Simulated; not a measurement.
Reactions of `B[Si](F)(F)F`.

Isolated molecules relaxed with PBE0-D4/def2-TZVP; ΔE leaves out vibrations. CBS: MP2 limit from def2 TZ/QZ plus the TZ coupled-cluster correction, frozen cores. This one scheme is used for every species. Double bonds are as drawn, so ΔE can hold a change between cis and trans. No spin–orbit coupling; open shells (•) take unrestricted orbitals. For Ge, Se outer-core shells are correlated without core-valence functions, which leaves a few kJ/mol of doubt a bond. Scalar relativity is left out up to krypton. One conformer a species, not always the lowest. Close contacts that the SMILES don't draw, and that count in the energies: Se···B 2.27 Å in `BC(N)=[Se]`.

```
                                                                    reaction  HF/CBS(def2) (kJ/mol)
                            `B[Si](F)(F)F` + H₂Se → `F[Si](F)(F)[SeH]` + BH₃                    -73
                                    `B[Si](F)(F)F` → `[BH2]`• + `F[Si](F)F`•                    307
                           `B[Si](F)(F)F` + `C=CS` → `C=CS[Si](F)(F)F` + BH₃                    -70
                      `B[Si](F)(F)F` + `N[SiH3]` → `BN[SiH3]` + `F[SiH](F)F`                   -167
              `B[Si](F)(F)F` + `O/C=C(\O)F` → `B/C(O)=C(\O)F` + `F[SiH](F)F`                    -69
                           `B[Si](F)(F)F` + SiH₄ → `B[Si](F)(F)[SiH3]` + H–F                    209
               `B[Si](F)(F)F` + `NC(O)=[Se]` → `BC(N)=[Se]` + `O[Si](F)(F)F`                   -176
                      `B[Si](F)(F)F` + `CC(=O)O` → `BOC(C)=O` + `F[SiH](F)F`                   -144
                                 `B[Si](F)(F)F` + H₂S → `F[Si](F)(F)S` + BH₃                    -76
`B[Si](F)(F)F` + `F[SiH](F)[NH][GeH3]` → `BN[SiH](F)F` + `F[Si](F)(F)[GeH3]`                   -138
```

Give the CCSD(T)/CBS values in the same order. (Best estimate.)

The calculation gave: -75, 409, -74, -169, -84, 173, -210, -137, -75, -156 kJ/mol.

Largest T1 diagnostic: 0.018, for `BC(N)=[Se]`.

Wall-clock times of runs on species here (2 to 10 atoms): PBE0-D4/def2-TZVP relaxation (26 runs), 0.6 to 79 s each on 2 to 4 threads, plus one NVIDIA H100 GPU for one of the runs; PBE0-D4/def2-TZVP vibrational analysis (23 runs), 1.2 s to 2.2 min each on 2 to 4 threads. They ran on various AMD EPYC, Arm Neoverse and Intel Xeon processors (where recorded). Some hosts and some GPUs were shared, so the times are rough. The program was a development build.
